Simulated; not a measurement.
Bk2+, 95 electrons, occupied as [Rn] 5f8 6d1 (not the ground configuration).

Method: scalar-relativistic Kohn-Sham, BLYP, spin-unpolarised, spherical densities, finite nucleus; Fermi nuclear charge, rms radius 5.82 fm (estimated from 0.836 A^(1/3) + 0.57 fm); computed with a radial shooting solver on a logarithmic mesh with Libxc functionals.

Energy parts (hartree):
total: -32048.5549
kinetic: 38542.8368
electron-nucleus: -81845.7226
Hartree: 11774.8108
exchange-correlation: -520.4799

Orbitals (lengths in bohr, moments of r in powers of bohr; r(max) is where P^2 peaks; r(90%) holds 90 % of the orbital's charge):
orbital  occ.  eigenvalue (hartree)    r(max)  r(90%)       <r^4>      <r^2>
1s          2             -4854.131  0.007360  0.0235   1.471e-07  0.0002247
2s          2             -927.1258   0.04444  0.0828  0.00001959   0.003332
2p          6             -755.6451   0.03857  0.0819  0.00001886   0.003068
3s          2             -238.5441    0.1262   0.201   0.0006891    0.02136
3p          6             -191.5184    0.1303   0.212   0.0008567    0.02340
3d         10             -153.8965    0.1068   0.200   0.0006664    0.01958
4s          2             -63.11614    0.2803   0.420     0.01354    0.09743
4p          6             -47.78310    0.3021   0.460     0.01932     0.1154
4d         10             -33.46900    0.3047   0.487     0.02389     0.1250
4f         14             -18.71871    0.2619   0.495     0.02526     0.1203
5s          2             -14.84647    0.5741   0.847      0.2274     0.4036
5p          6              -9.97616    0.6405   0.964      0.3806     0.5173
5d         10              -5.15444    0.7168    1.14      0.7444     0.7038
6s          2              -2.63972     1.206    1.87       5.387      1.936
6p          6              -1.48491     1.454    2.38       13.87      3.043
5f          8              -0.78785    0.8897    1.88       6.115      1.691
6d          1              -0.53538     2.112    3.94       101.6      7.811

The highest occupied level is 6d at -14.568 eV. The electron density at the nucleus is 1.055e+07 e/bohr^3 (large components only).

The calculation behind this took 0.19 s of wall time on one thread (processor not recorded).
